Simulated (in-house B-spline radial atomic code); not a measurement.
**Response and correlation of Ac LXXXVI (Ac85+)**

Closed shell [He] 2s2. Computed with an all-electron radial atomic-structure program (B-spline basis): Dirac-Hartree-Fock, relativistic RPA (time-dependent Dirac-Hartree-Fock) for the response and second-order many-body perturbation theory for correlation, no-pair Dirac-Coulomb Hamiltonian, finite nucleus.

```json
{"multipole (bohr³, bohr⁵, bohr⁷)": "dipole", "uncoupled": "5.9868e-05", "coupled RPA": "9.4328e-05"}
{"multipole (bohr³, bohr⁵, bohr⁷)": "quadrupole", "uncoupled": "3.0127e-08", "coupled RPA": "?"}
{"multipole (bohr³, bohr⁵, bohr⁷)": "octupole", "uncoupled": "1.6392e-10", "coupled RPA": "1.653e-10"}
```

Question: What is the coupled quadrupole polarisability?

Answer: 3.0497e-08 atomic units, +1 % against the uncoupled value.

Question: Which subshells carry the dipole polarisability?

Answer: 2s1/2 100.0 %, 1s1/2 0.0 %.

Question: What does the dipole shielding factor come to?

Answer: The dipole shielding factor is 0.044, against the exact N/Z = 4/89 = 0.045 of the non-relativistic theorem.

Dipole polarisability at imaginary frequency:

```tsv
u (Eh)	α(iu) (bohr³)
0	9.433e-05
39.9	2.359e-05
120	1.334e-05
239	6.81e-06
399	3.688e-06
798	1.554e-06
1600	5.935e-07
3990	1.463e-07
```

Question: What dispersion coefficients follow for two such ions (the dispersion part alone)?

Answer: C6 = (3/π)∫α(iu)²du = 1.365e-07 hartree·bohr⁶ and C8 = 8.38e-10 hartree·bohr⁸.

Lowest J = 1 odd-parity excitations:

```json
{"energy (eV)": "273.26", "oscillator strength": "0.00744", "leading channel": "2s1/2 → p1/2", "weight": "1.0"}
{"energy (eV)": "3903.3", "oscillator strength": "0.383", "leading channel": "2s1/2 → p3/2", "weight": "1.0"}
{"energy (eV)": "17239", "oscillator strength": "0.265", "leading channel": "2s1/2 → p1/2", "weight": "1.0"}
{"energy (eV)": "18296", "oscillator strength": "0.28", "leading channel": "2s1/2 → p3/2", "weight": "1.0"}
{"energy (eV)": "22971", "oscillator strength": "0.0599", "leading channel": "2s1/2 → p1/2", "weight": "1.0"}
{"energy (eV)": "23411", "oscillator strength": "0.084", "leading channel": "2s1/2 → p3/2", "weight": "1.0"}
{"energy (eV)": "25554", "oscillator strength": "0.0238", "leading channel": "2s1/2 → p1/2", "weight": "1.0"}
{"energy (eV)": "25776", "oscillator strength": "0.0369", "leading channel": "2s1/2 → p3/2", "weight": "1.0"}
```

Second-order correlation energy by the highest angular momentum of the excited pair (hartree): s -0.02901, p -0.2601, d -0.01118, f -0.002912, g -0.001083, h -0.0004909, i -0.0002421, k -0.0001375.

Question: What is the second-order correlation energy at the partial-wave limit?

Answer: The listed waves sum to -0.30511 hartree; extrapolating the increments as (l + 1/2)⁻⁴ gives -0.30539 hartree, -2.08 eV per electron.

Run time: the calculation behind this needed 0.2 s of wall time on one thread (processor not recorded).
